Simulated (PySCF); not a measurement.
C2H6N, charge -1, singlet, at a GFN2-xTB geometry (a state made from the parent by changing its charge); MP2/def2-SVPD (PySCF).

The PySCF input:
```python
from pyscf import gto, scf, mp

mol = gto.Mole()
mol.atom = '''
    C     1.151260   -0.028036    0.093486
    N    -0.034819    0.231135   -0.593676
    C    -1.133800   -0.087866    0.204210
    H     1.298683   -1.117983    0.424343
    H     1.286495    0.552328    1.075359
    H     2.018235    0.223098   -0.534618
    H    -1.191461   -1.183183    0.545005
    H    -2.069329    0.116073   -0.336552
    H    -1.203649    0.487129    1.196021
'''
mol.basis = 'def2-svpd'
mol.charge = -1
mol.spin = 0
mol.verbose = 4
mol.build()

mf = scf.RHF(mol)
mf.kernel()

pt = mp.MP2(mf, frozen=3)
pt.kernel()
print('E(MP2) = %.10f' % pt.e_tot)
```

It wrote (shortened):

```
PySCF version 2.14.0

[INPUT] verbose = 4
[INPUT] num. atoms = 9
[INPUT] num. electrons = 26
[INPUT] charge = -1
[INPUT] spin (= nelec alpha-beta = 2S) = 0
[INPUT] symmetry False subgroup None
[INPUT] Mole.unit = angstrom
[INPUT] Symbol           X                Y                Z      unit          X                Y                Z       unit  Magmom
[INPUT]  1 C      1.151260000000  -0.028036000000   0.093486000000 AA    2.175566098167  -0.052980361628   0.176662936481 Bohr   0.0
[INPUT]  2 N     -0.034819000000   0.231135000000  -0.593676000000 AA   -0.065798373931   0.436781847801  -1.121885046727 Bohr   0.0
[INPUT]  3 C     -1.133800000000  -0.087866000000   0.204210000000 AA   -2.142571480032  -0.166042675661   0.385900971897 Bohr   0.0
[INPUT]  4 H      1.298683000000  -1.117983000000   0.424343000000 AA    2.454155192629  -2.112681681920   0.801892052876 Bohr   0.0
[INPUT]  5 H      1.286495000000   0.552328000000   1.075359000000 AA    2.431123210622   1.043748650929   2.032133995586 Bohr   0.0
[INPUT]  6 H      2.018235000000   0.223098000000  -0.534618000000 AA    3.813911405012   0.421594118938  -1.010281601263 Bohr   0.0
[INPUT]  7 H     -1.191461000000  -1.183183000000   0.545005000000 AA   -2.251534978100  -2.235891825241   1.029910186519 Bohr   0.0
[INPUT]  8 H     -2.069329000000   0.116073000000  -0.336552000000 AA   -3.910465071620   0.219346180457  -0.635991106675 Bohr   0.0
[INPUT]  9 H     -1.203649000000   0.487129000000   1.196021000000 AA   -2.274566960107   0.920540397333   2.260152129228 Bohr   0.0

nuclear repulsion = 77.4957065936132
number of shells = 48
number of NR pGTOs = 150
number of NR cGTOs = 108
basis = def2-svpd
ecp = {}

******** <class 'pyscf.scf.hf.RHF'> ********
method = RHF
initial guess = minao
damping factor = 0
level_shift factor = 0
DIIS = <class 'pyscf.scf.diis.CDIIS'>
diis_start_cycle = 1
diis_space = 8
diis_damp = 0
SCF conv_tol = 1e-09
SCF conv_tol_grad = None
SCF max_cycles = 50
direct_scf = True
direct_scf_tol = 1e-13
Set gradient conv threshold to 3.16228e-05
Initial guess from minao.
init E= -133.639456303057
  HOMO = -0.17318202701606  LUMO = 0.0800958304683981  gap/eV = 6.89204
cycle= 1 E= -133.415522961084  delta_E= 0.224  |g|= 0.499  |ddm|= 3.23
  HOMO = 0.047935632498338  LUMO = 0.264233909524804  gap/eV = 5.88578
cycle= 2 E= -133.458626891975  delta_E= -0.0431  |g|= 0.334  |ddm|= 1.89
  HOMO = -0.049547307724354  LUMO = 0.264291434073884  gap/eV = 8.53999
cycle= 3 E= -133.484651304759  delta_E= -0.026  |g|= 0.0506  |ddm|= 0.696
  HOMO = -0.0463301342930622  LUMO = 0.265109413215384  gap/eV = 8.47470
cycle= 4 E= -133.485582409619  delta_E= -0.000931  |g|= 0.00849  |ddm|= 0.206
  HOMO = -0.0471351103629702  LUMO = 0.264782010168112  gap/eV = 8.48770
cycle= 5 E= -133.485621238754  delta_E= -3.88e-05  |g|= 0.00306  |ddm|= 0.0481
  HOMO = -0.046427357060514  LUMO = 0.264897039452656  gap/eV = 8.47157
cycle= 6 E= -133.485626114312  delta_E= -4.88e-06  |g|= 0.000733  |ddm|= 0.0194
  HOMO = -0.0465385511888057  LUMO = 0.264905134779851  gap/eV = 8.47481
cycle= 7 E= -133.485626645445  delta_E= -5.31e-07  |g|= 0.000151  |ddm|= 0.00928
  HOMO = -0.0465640304475041  LUMO = 0.264903253830073  gap/eV = 8.47546
cycle= 8 E= -133.485626668727  delta_E= -2.33e-08  |g|= 3.62e-05  |ddm|= 0.00188
  HOMO = -0.046569934959706  LUMO = 0.264903386539487  gap/eV = 8.47562
cycle= 9 E= -133.485626670161  delta_E= -1.43e-09  |g|= 1.18e-05  |ddm|= 0.000379
  HOMO = -0.0465720311299096  LUMO = 0.26490351356898  gap/eV = 8.47568
cycle= 10 E= -133.485626670347  delta_E= -1.86e-10  |g|= 2.79e-06  |ddm|= 0.00017
  HOMO = -0.0465722254931071  LUMO = 0.264903564341013  gap/eV = 8.47569
Extra cycle  E= -133.485626670352  delta_E= -5.54e-12  |g|= 1.35e-06  |ddm|= 1.85e-05
converged SCF energy = -133.485626670352

******** <class 'pyscf.mp.mp2.RMP2'> ********
nocc = 10, nmo = 105
frozen orbitals 3
E(RMP2) = -133.994371024327  E_corr = -0.50874435397507
E(SCS-RMP2) = -133.991272529229  E_corr = -0.505645858876303
E_corr(same-spin) = -0.120977729877439
E_corr(oppo-spin) = -0.387766624097631
E(MP2) = -133.9943710243
```
